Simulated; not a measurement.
cis-[Mn(NCS)2(H2O)4]+ (C₂H₈MnN₂O₄S₂⁺). Charge 1, multiplicity 3. Geometry PBE-D4/def2-SVP; atoms count from 1.

```xyz
19

Mn    0.218   -0.187   -0.173
N    -0.360   -0.310    1.574
C    -1.197   -0.071    2.432
S    -2.234    0.204    3.597
O     1.046   -0.251   -2.092
H     0.643    0.479   -2.610
H     0.829   -1.069   -2.586
N    -0.790    1.268   -0.703
C    -1.405    2.279   -0.397
S    -2.223    3.597   -0.079
O     1.441   -1.851    0.157
H     1.308   -2.138    1.086
H     2.398   -1.658    0.080
O    -1.230   -1.408   -0.855
H    -1.966   -0.817   -1.133
H    -1.611   -1.985   -0.160
O     1.757    0.958    0.436
H     1.616    1.109    1.397
H     1.760    1.852    0.031
```

Single mean-field runs in def2-TZVP are fitted with def2-universal-jkfit. The charge 1 triplet is spin-contaminated (final ⟨S²⟩ up to 2.12, 2.00 for a pure state). At PBE0-D4/def2-TZVP a quintet of charge 1 lies 1.25 eV below the triplet, each at its own geometry.

**Question.** Estimate the Mulliken populations from the PBE0/def2-TZVP orbitals of the program.

**Answer.** 
```tsv
atom	charge (e)	spin (α − β)	d electrons
Mn1	0.52	1.99	5.42
N2	-0.32	-0.03	–
C3	0.08	0.00	–
S4	-0.07	0.05	–
O5	-0.52	-0.01	–
H6	0.39	0.01	–
H7	0.39	0.00	–
N8	-0.32	-0.03	–
C9	0.08	0.00	–
S10	-0.07	0.05	–
O11	-0.52	-0.01	–
H12	0.39	0.01	–
H13	0.39	0.00	–
O14	-0.49	-0.02	–
H15	0.39	0.01	–
H16	0.39	0.00	–
O17	-0.49	-0.02	–
H18	0.39	0.01	–
H19	0.39	0.00	–
```
Mulliken values depend strongly on the basis.

**Question.** Where does the spin sit?

**Answer.** Summed by element: Mn 1.99, N -0.06, C 0.01, S 0.10, O -0.06, H 0.02, of 2 unpaired in all. Largest on single atoms: Mn1 1.99, S4 0.05, S10 0.05.

**Question.** And the Mayer bond orders between heavy atoms (over 0.3)?

**Answer.** Mn1–N2 0.83 (1.84 Å); Mn1–O5 0.40 (2.09 Å); Mn1–N8 0.83 (1.85 Å); Mn1–O11 0.40 (2.09 Å); Mn1–O14 0.47 (2.01 Å); Mn1–O17 0.47 (2.01 Å); N2–C3 2.05 (1.22 Å); C3–S4 2.11 (1.58 Å); N8–C9 2.05 (1.22 Å); C9–S10 2.12 (1.58 Å).
